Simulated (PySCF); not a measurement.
# Ionisation energy of Rf⁸⁵⁺ by level of theory

Rf⁸⁵⁺ [Ar] 3d1 [3d3/2^1, M_J = 3/2] → Rf⁸⁶⁺ [Ar], as a difference of total energies. Computed with PySCF 2.14 in an even-tempered Gaussian basis (14 s from 37 bohr⁻², ratio 2.8; 13 p from 48 bohr⁻², ratio 2.8; 8 d from 48 bohr⁻², ratio 2.8; 3 f from 150 bohr⁻², ratio 3), with the two-component X2C-1e Hamiltonian. Correlated levels: [Ne] frozen; the 68 highest virtual spinors dropped. "Screened" scales the spin-orbit matrix elements by Boettger's factors to mimic the two-electron term; Breit and QED terms are absent.

| method | ionisation energy (eV) |
| --- | --- |
| GHF (spin-free) | 12192.3 |
| GMP2 (spin-free) | 12192.1 |
| GHF (screened spin-orbit) | 12417.3 |
| GMP2 (screened spin-orbit) | 12417.1 |

Breit and QED terms and the two-electron picture change are absent.

The spin-free rows lack the spin-orbit shift.

For comparison: 12410 ± 220 eV (theoretical estimate listed by NIST; NIST Atomic Spectra Database, ionization energies).
